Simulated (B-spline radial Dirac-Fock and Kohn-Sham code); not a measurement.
**Magnetic form factor of the 6d shell of Lr**

System: the free lawrencium atom in the configuration [Rn] 5f12 6d2 7s2 7p1 (an excited configuration).

The computed values come from a radial B-spline solver: Dirac-Fock orbitals of the configuration average with a finite nucleus. ⟨j_K⟩ is the integral of the 6d radial density with the spherical Bessel function j_K(4πsr), s = sin θ/λ.

| s (Å⁻¹) | ⟨j0⟩ | ⟨j2⟩ | ⟨j4⟩ |
| --- | --- | --- | --- |
| 0 | 1.0000 | 0.0000 | 0.0000 |
| 0.05 | 0.8888 | 0.0433 | 0.0009 |
| 0.1 | 0.6274 | 0.1335 | 0.0107 |
| 0.15 | 0.3513 | 0.2032 | 0.0356 |
| 0.2 | 0.1457 | 0.2220 | 0.0680 |
| 0.25 | 0.0266 | 0.1984 | 0.0953 |
| 0.3 | -0.0257 | 0.1535 | 0.1103 |
| 0.35 | -0.0375 | 0.1053 | 0.1121 |
| 0.4 | -0.0295 | 0.0636 | 0.1037 |
| 0.45 | -0.0149 | 0.0323 | 0.0891 |
| 0.5 | -0.0009 | 0.0115 | 0.0718 |
| 0.6 | 0.0160 | -0.0059 | 0.0391 |
| 0.7 | 0.0185 | -0.0053 | 0.0159 |
| 0.8 | 0.0134 | 0.0007 | 0.0032 |
| 0.9 | 0.0068 | 0.0061 | -0.0016 |
| 1 | 0.0016 | 0.0089 | -0.0017 |
| 1.1 | -0.0013 | 0.0092 | 0.0002 |
| 1.2 | -0.0022 | 0.0078 | 0.0025 |
| 1.4 | -0.0006 | 0.0035 | 0.0053 |
| 1.6 | 0.0019 | 0.0004 | 0.0053 |

Radial moments of the shell: ⟨r²⟩ = 6.433, ⟨r⁴⟩ = 75.97, ⟨r⁶⟩ = 1564 in powers of bohr.
